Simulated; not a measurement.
Two members of one family (BMe2(chelate)), computed with an electronic-structure code in the gas phase. The two geometries come from different levels. Binding counts from free atoms in the multiplicity of their measured ground term, without zero-point energy. A dash marks a value that wasn't run or was left out as unsound. The structures are stationary points that may keep the symmetry of their start.

First: BMe2(k2-BH4) (singlet, charge 0, PBE0-D4/def2-SVP geometry).

| atom | x (Å) | y (Å) | z (Å) |
| --- | --- | --- | --- |
| B1 | -0.0244 | 0.0061 | -0.0591 |
| C2 | -0.4827 | -1.2928 | -0.8377 |
| H3 | -1.5471 | -1.2130 | -1.1127 |
| H4 | -0.3432 | -2.2278 | -0.2761 |
| H5 | 0.0707 | -1.3783 | -1.7876 |
| C6 | -0.1567 | 1.4416 | -0.7102 |
| H7 | -1.2081 | 1.6419 | -0.9734 |
| H8 | 0.4070 | 1.4804 | -1.6567 |
| H9 | 0.1964 | 2.2609 | -0.0678 |
| B10 | 0.6561 | -0.1531 | 1.5901 |
| H11 | 0.7542 | -1.2504 | 2.0809 |
| H12 | 1.0045 | 0.8405 | 2.1784 |
| H13 | -0.5719 | 0.0124 | 1.1996 |
| H14 | 1.2451 | -0.1687 | 0.4324 |

```
                 level  HOMO (eV)  LUMO (eV)  gap (eV)  vertical IE (eV)  vertical triplet (eV)  binding per atom (eV)
      PBE-D4/def2-TZVP      -7.47      -1.34      6.14             10.48                   5.96                   3.80
   r2SCAN-D4/def2-TZVP      -7.78      -0.98      6.80             10.63                   6.18                   3.79
      PBE0-D4/def2-SVP      -8.81      -0.25      8.56                 –                      –                   3.81
     PBE0-D4/def2-TZVP      -8.86      -0.34      8.52             10.92                      –                   3.78
CAM-B3LYP-D4/def2-TZVP     -10.33       0.79     11.12                 –                      –                   3.79
```

Second: BMe2(nacnacH) (singlet, charge 0, PBE-D4/def2-SVP geometry).

Cartesian coordinates in Å:
```
B 0.297 -0.386 -0.410
C 0.482 -0.039 -1.989
H 0.036 0.939 -2.273
H 0.017 -0.815 -2.637
H 1.557 -0.008 -2.279
C 0.943 -1.815 0.024
H 0.811 -2.041 1.105
H 2.034 -1.854 -0.189
H 0.493 -2.659 -0.546
N -1.247 -0.347 -0.022
C -1.830 0.473 0.838
C -1.122 1.459 1.548
C 0.262 1.567 1.323
N 0.913 0.782 0.480
H -1.856 -1.027 -0.484
H -2.919 0.367 0.995
H -1.632 2.122 2.254
H 0.843 2.333 1.869
H 1.919 0.947 0.393
```

Estimate how these quantities change from the first to the second (second minus first).


```tsv
level	Δ HOMO (eV)	Δ LUMO (eV)	Δ gap (eV)	Δ vertical IE (eV)	Δ vertical triplet (eV)	Δ binding per atom (eV)
PBE-D4/def2-TZVP	2.83	-0.87	-3.70	-3.21	-3.73	0.66
r2SCAN-D4/def2-TZVP	2.97	-1.10	-4.07	–	-4.00	0.56
PBE0-D4/def2-SVP	3.27	-0.91	-4.17	–	–	0.62
PBE0-D4/def2-TZVP	3.20	-0.97	-4.17	-3.53	–	0.59
CAM-B3LYP-D4/def2-TZVP	3.42	-1.01	-4.43	–	–	0.57
```

Wall time of the runs: PBE0-D4/def2-SVP single point (2 runs, 14 to 19 atoms), 1.1 to 5.5 s each; PBE-D4/def2-TZVP single point (6 runs, 14 to 19 atoms), 2.1 to 13 s each; r2SCAN-D4/def2-TZVP single point (5 runs, 14 to 19 atoms), 3.1 to 22 s each; PBE0-D4/def2-TZVP single point (6 runs, 14 to 19 atoms), 3 to 26 s each; CAM-B3LYP-D4/def2-TZVP single point (2 runs, 14 to 19 atoms), 2.4 to 13 s each; PBE0-D4/def2-SVP relaxation (14 atoms), 15 s; PBE-D4/def2-SVP relaxation (19 atoms), 16 s. They ran on 4 threads of AMD EPYC 7R43 or Intel Xeon at 2.5 GHz. Launch command of the longest: `dft run in.yaml --threads 4 --pin off --events-out ev --progress --plain --max-ram 4787MiB`. This isn't a like-for-like benchmark. The hosts were shared with other jobs. The program was a development build.
